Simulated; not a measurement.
Question: Coulomb parameter of the 4d shell of the ruthenium ion Ru3+ in the model configuration [Kr] 4d4 5p1, as a second difference U = [E(n + 0.5) + E(n - 0.5) - 2 E(n)] / (0.5)^2 with all orbitals relaxed. "Bare": the charge of the atom changes with n. "Screened": the 5p shell takes up the change at fixed total charge, which measures U(4d,4d) + U(5p,5p) - 2 U(4d,5p). Method: scalar-relativistic Kohn-Sham, PBE, spin-unpolarised, spherical densities, finite nucleus; Fermi nuclear charge, rms radius 4.4809 fm; computed with a radial shooting solver on a logarithmic mesh with Libxc functionals. Estimate both.

Answer: U(bare) = 14.180 eV, U(screened by 5p) = 2.820 eV, against the Slater integral F0(4d,4d) = 17.694 eV with frozen orbitals.

Run times: 5 timed runs behind this needed 0.14 s of wall time each, on one thread (processor not recorded).
